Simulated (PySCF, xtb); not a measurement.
1,3-cyclohexadiene (C6H8), SMILES C1=CCCC=C1.

GFN2-xTB run with xtb 6.7.1 at its own geometry gives an orbital gap of 3.44 eV and a dipole moment of 0.56 D.

Geometry optimised at ωB97X-D3(BJ)/def2-SVP. One conformer was computed; it need not be the lowest.

Problem. What does HF/def2-TZVP run with PySCF give? (The exact figures need the calculation; the answer reports its results.)

Solution. gap 11.24 eV (levels -8.20 and 3.04 eV), dipole 0.47 D.
